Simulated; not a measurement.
Start from `[CH3][Al]([AlH2])[CH2]Cl` and change one atom or group to get `[CH3][Al]([OH])[CH2]Cl`.

PBE0-D4/def2-TZVP geometries, multiplicity 1. Each molecule was computed in one conformer, which needn't be the lowest.

| property | `[CH3][Al]([AlH2])[CH2]Cl` |
| --- | --- |
| HOMO–LUMO gap (ωB97M-V/def2-TZVPP) / eV | 8.02 |
| HOMO energy (ωB97M-V/def2-TZVPP) / eV | -8.54 |
| HOMO–LUMO gap (PBE/def2-TZVPP) / eV | 2.69 |
| size of the dipole moment (B3LYP/def2-TZVPP) / D | 1.82 |
| LUMO energy (ωB97M-V/def2-TZVPP) / eV | -0.52 |
| HOMO–LUMO gap (PBE0/def2-TZVPP) / eV | 4.45 |

(1) Give the same properties after the change, and the shifts. (Estimate.)

Answers

(1) The calculation gave: 
```
                                        property  `[CH3][Al]([OH])[CH2]Cl`  shift
         HOMO–LUMO gap (ωB97M-V/def2-TZVPP) / eV                     11.24   3.22
           HOMO energy (ωB97M-V/def2-TZVPP) / eV                     -9.90  -1.36
             HOMO–LUMO gap (PBE/def2-TZVPP) / eV                      5.17   2.48
size of the dipole moment (B3LYP/def2-TZVPP) / D                      1.45  -0.37
           LUMO energy (ωB97M-V/def2-TZVPP) / eV                      1.34   1.86
            HOMO–LUMO gap (PBE0/def2-TZVPP) / eV                      7.40   2.95
```

With PBE0 the HOMO falls by 1.04 eV and the LUMO rises by 1.91 eV, so the gap widens by about 2.95 eV. PBE moves the HOMO by -0.77 eV and ωB97M-V by -1.36 eV. Dipoles are sizes alone; their direction can turn.

B3LYP here is the variant with VWN-RPA as its local correlation; programs differ in this.

Positive LUMOs are unbound, so they and the gaps depend on the basis.

Wall times of runs on species here (11 to 12 atoms): PBE0-D4/def2-TZVPP single point (2 runs), 2.2 to 7 s each; wB97M-V/def2-TZVPP single point (2 runs), 6.5 to 26 s each; PBE0-D4/def2-TZVP relaxation (2 runs), 28 s to 3.5 min each. They ran on 4 threads of Arm Neoverse N1 or Intel Xeon Platinum 8488C. The hosts were shared, and the program was a development build.
